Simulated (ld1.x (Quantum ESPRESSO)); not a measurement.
## How hard is this Ar (Z = 18) ultrasoft potential?

argon, ultrasoft, made with ld1.x (Quantum ESPRESSO) 7.5 (PBE, scalar-relativistic). Core [Ne], reference 3s2 3p5.5 (charge +0.5). Waves: 3s (bound): rcut 0.85, rcutus 1.10 bohr; 3s channel at -1.9 Ry: rcut 0.85, rcutus 1.10 bohr; 3p (bound): rcut 0.70, rcutus 1.00 bohr; 3p channel at 0.9 Ry: rcut 0.70, rcutus 1.00 bohr; 3d channel at 0.1 Ry: rcut 0.80, rcutus 0.90 bohr; 3d channel at 2.1 Ry: rcut 0.80, rcutus 0.90 bohr. Local part: all-electron potential smoothed inside 0.70 bohr (lloc = -2). Core correction: Bessel-smoothed model core, default radius (core density twice the valence density). Augmentation charge: PSQ, inside the norm-conserving radii.

The pseudo-atom Hamiltonian at the reference potential is diagonalised in spherical Bessel functions j_l(qr) that vanish at 20 bohr, with q² up to the cutoff. All-electron valence levels (Ry): 3s -2.2262, 3p -1.1754.

Task: How do the lowest levels (Ry) of each channel move with the cutoff, and are there ghosts?

Result:

```
cutoff (Ry)     s #1     s #2     p #1     d #1    f #1    f #2  Σ f·Δε (mRy)
          8  -2.1453  -0.2058  -1.0345  -0.0215  0.0417  0.1640         937.4
         15  -2.1716  -0.2069  -1.1648  -0.0233  0.0417  0.1639         167.6
         21  -2.2045  -0.2090  -1.1691  -0.0247  0.0417  0.1639          78.3
         35  -2.2245  -0.2102  -1.1719  -0.0267  0.0417  0.1639          23.0
         50  -2.2255  -0.2103  -1.1747  -0.0284  0.0417  0.1639           5.7
         70  -2.2260  -0.2105  -1.1752  -0.0297  0.0417  0.1639           1.6
         90  -2.2261  -0.2105  -1.1753  -0.0303  0.0417  0.1639           1.1
        120  -2.2262  -0.2105  -1.1754  -0.0305  0.0417  0.1639           0.3
        400  -2.2262  -0.2105  -1.1755  -0.0305  0.0417  0.1639           0.0
```

Result: no extra level below or beside the all-electron valence levels (s, p, d, f tested); 10 mRy is reached at 45 Ry and 1 mRy at 100 Ry.

Run time: the calculation behind this took 1.3 s (wall time) on one thread (processor not recorded).
